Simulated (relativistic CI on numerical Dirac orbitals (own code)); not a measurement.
# Forbidden lines of Rn XXXI

Method of calculation: Dirac-Coulomb-Breit CI, KLI orbitals optimised for each configuration, model QED (radiative potential, 1s self-energy scaled to tabulated hydrogen-like ionisation energies), unscaled Slater integrals (own radial code, finite nucleus).

Configuration list (outside the closed core [Ar] 3d10): 4s²4p⁶4d¹⁰4f¹⁰, 4s²4p⁶4d¹⁰4f⁹5s, 4s²4p⁶4d⁹4f¹¹, 4s²4p⁶4d¹⁰4f⁸5s², 4s²4p⁶4d¹⁰4f⁹5p, 4s²4p⁶4d⁸4f¹², 4s²4p⁶4d¹⁰4f⁸5s5p, 4s²4p⁵4d¹⁰4f¹¹, 4s²4p⁶4d⁹4f¹⁰5s, 4s4p⁶4d¹⁰4f¹¹, 4s²4p⁶4d¹⁰4f⁹6s, 4s²4p⁴4d¹⁰4f¹², 4p⁶4d¹⁰4f¹², 4s4p⁶4d⁹4f¹², 4s4p⁵4d¹⁰4f¹². Levels of other configurations are missing.

| λ vac (Å) | Lower | Upper | Type | A (s⁻¹) | E lower (cm⁻¹) | E upper (cm⁻¹) |
| --- | --- | --- | --- | --- | --- | --- |
| 868.02 | 4s²4p⁶4d¹⁰4f¹⁰ ⁵I8 [1] | 4s²4p⁶4d¹⁰4f¹⁰ ³K7 [18] | M1 | 8.47e+02 | 0.0 | 115204.2 |
| 918.67 | 4s²4p⁶4d¹⁰4f¹⁰ ⁵I8 [1] | 4s²4p⁶4d¹⁰4f¹⁰ ³L9 [16] | M1 | 5.69e+02 | 0.0 | 108852.7 |
| 955.44 | 4s²4p⁶4d¹⁰4f¹⁰ ⁵I7 [4] | 4s²4p⁶4d¹⁰4f¹⁰ ¹K7 [33] | M1 | 1.89e+03 | 52579.4 | 157243.7 |
| 1028.6 | 4s²4p⁶4d¹⁰4f¹⁰ ³H6 [5] | 4s²4p⁶4d¹⁰4f¹⁰ ³I6 [31] | M1 | 2.50e+03 | 55753.9 | 152974.9 |
| 1030.2 | 4s²4p⁶4d¹⁰4f¹⁰ ³G5 [2] | 4s²4p⁶4d¹⁰4f¹⁰ ¹H5 [24] | M1 | 1.62e+03 | 40343.9 | 137410.8 |
| 1125.9 | 4s²4p⁶4d¹⁰4f¹⁰ ³G5 [2] | 4s²4p⁶4d¹⁰4f¹⁰ ³H6 [22] | M1 | 6.03e+02 | 40343.9 | 129160.8 |
| 1192.3 | 4s²4p⁶4d¹⁰4f¹⁰ ⁵I7 [4] | 4s²4p⁶4d¹⁰4f¹⁰ ¹I6 [23] | M1 | 3.16e+03 | 52579.4 | 136450.7 |
| 1206.3 | 4s²4p⁶4d¹⁰4f¹⁰ ⁵I8 [1] | 4s²4p⁶4d¹⁰4f¹⁰ ³K8 [8] | M1 | 5.28e+03 | 0.0 | 82900.7 |
| 1305.8 | 4s²4p⁶4d¹⁰4f¹⁰ ⁵I7 [4] | 4s²4p⁶4d¹⁰4f¹⁰ ³H6 [22] | M1 | 7.80e+03 | 52579.4 | 129160.8 |
| 1345.1 | 4s²4p⁶4d¹⁰4f¹⁰ ³K8 [8] | 4s²4p⁶4d¹⁰4f¹⁰ ¹K7 [33] | M1 | 2.40e+03 | 82900.7 | 157243.7 |
| 1562.1 | 4s²4p⁶4d¹⁰4f¹⁰ ⁵S2 [10] | 4s²4p⁶4d¹⁰4f¹⁰ ³P1 [32] | M1 | 3.42e+03 | 92100.0 | 156115.0 |
| 1568.1 | 4s²4p⁶4d¹⁰4f¹⁰ ³F4 [7] | 4s²4p⁶4d¹⁰4f¹⁰ ³F3 [25] | M1 | 1.25e+03 | 76383.0 | 140152.9 |
| 1575.9 | 4s²4p⁶4d¹⁰4f¹⁰ ⁵I5 [9] | 4s²4p⁶4d¹⁰4f¹⁰ ³G5 [29] | M1 | 2.08e+03 | 86268.1 | 149724.9 |
| 1596.8 | 4s²4p⁶4d¹⁰4f¹⁰ ⁵I7 [4] | 4s²4p⁶4d¹⁰4f¹⁰ ³K7 [18] | M1 | 7.31e+02 | 52579.4 | 115204.2 |
| 1614.9 | 4s²4p⁶4d¹⁰4f¹⁰ ³D2 [3] | 4s²4p⁶4d¹⁰4f¹⁰ ³F2 [17] | M1 | 2.27e+03 | 47871.5 | 109796.2 |
| 1788.3 | 4s²4p⁶4d¹⁰4f¹⁰ ⁵G6 [11] | 4s²4p⁶4d¹⁰4f¹⁰ ³G5 [29] | M1 | 3.44e+03 | 93805.7 | 149724.9 |
| 1859.2 | 4s²4p⁶4d¹⁰4f¹⁰ ³G5 [2] | 4s²4p⁶4d¹⁰4f¹⁰ ³G4 [12] | M1 | 4.12e+03 | 40343.9 | 94130.1 |
| 1870.5 | 4s²4p⁶4d¹⁰4f¹⁰ ³G5 [2] | 4s²4p⁶4d¹⁰4f¹⁰ ⁵G6 [11] | M1 | 6.30e+02 | 40343.9 | 93805.7 |
| 1878.3 | 4s²4p⁶4d¹⁰4f¹⁰ ³D2 [3] | 4s²4p⁶4d¹⁰4f¹⁰ ³D1 [14] | M1 | 3.70e+03 | 47871.5 | 101112.0 |
| 1901.9 | 4s²4p⁶4d¹⁰4f¹⁰ ⁵I8 [1] | 4s²4p⁶4d¹⁰4f¹⁰ ⁵I7 [4] | M1 | 5.64e+03 | 0.0 | 52579.4 |
| 1909.2 | 4s²4p⁶4d¹⁰4f¹⁰ ³H6 [5] | 4s²4p⁶4d¹⁰4f¹⁰ ⁵G5 [15] | M1 | 1.96e+03 | 55753.9 | 108131.3 |
| 1916.5 | 4s²4p⁶4d¹⁰4f¹⁰ ³F4 [6] | 4s²4p⁶4d¹⁰4f¹⁰ ³F3 [20] | M1 | 1.86e+03 | 69840.0 | 122018.2 |
| 1936.8 | 4s²4p⁶4d¹⁰4f¹⁰ ³D2 [3] | 4s²4p⁶4d¹⁰4f¹⁰ ⁵F3 [13] | M1 | 1.58e+03 | 47871.5 | 99502.8 |
| 2086.8 | 4s²4p⁶4d¹⁰4f¹⁰ ⁵F3 [13] | 4s²4p⁶4d¹⁰4f¹⁰ ⁵F2 [27] | M1 | 2.69e+03 | 99502.8 | 147423.3 |
| 2177.5 | 4s²4p⁶4d¹⁰4f¹⁰ ³G5 [2] | 4s²4p⁶4d¹⁰4f¹⁰ ⁵I5 [9] | M1 | 1.45e+03 | 40343.9 | 86268.1 |
| 2191.3 | 4s²4p⁶4d¹⁰4f¹⁰ ³F4 [7] | 4s²4p⁶4d¹⁰4f¹⁰ ³F3 [20] | M1 | 9.97e+02 | 76383.0 | 122018.2 |
| 2293.3 | 4s²4p⁶4d¹⁰4f¹⁰ ⁵G6 [11] | 4s²4p⁶4d¹⁰4f¹⁰ ¹H5 [24] | M1 | 1.64e+03 | 93805.7 | 137410.8 |
| 2300.2 | 4s²4p⁶4d¹⁰4f¹⁰ ³F4 [7] | 4s²4p⁶4d¹⁰4f¹⁰ ⁵D4 [19] | M1 | 1.84e+03 | 76383.0 | 119857.0 |
| 2425.6 | 4s²4p⁶4d¹⁰4f¹⁰ ⁵I7 [4] | 4s²4p⁶4d¹⁰4f¹⁰ ⁵G6 [11] | M1 | 1.73e+03 | 52579.4 | 93805.7 |
| 3277.2 | 4s²4p⁶4d¹⁰4f¹⁰ ³H6 [5] | 4s²4p⁶4d¹⁰4f¹⁰ ⁵I5 [9] | M1 | 8.34e+02 | 55753.9 | 86268.1 |

Terms are leading LS components. Brackets give the number of a level in order of energy, since labels repeat. The list gives strong lines, with weight on those to low levels, among the lowest 400 of 9409 levels, so that lines to higher ones, which can be the strongest, are missing. Levels whose partners in the same complex of configurations lie outside the list can be far off, and so can their lines. Rates are taken at the computed energies, electric ones in the length gauge.

At this charge energies of transitions that change n are usually good to better than 1 %, and those within a shell (Δn = 0) to a few per cent. Terms inside the open d or f shell come out 10 to 20 % too wide with unscaled integrals.

LS names give the leading component of a level, which can be under half, so a name can repeat, a term be missing and a line seem to break the LS rules.

The run behind this took 27 s (wall time) on one thread (processor not recorded).
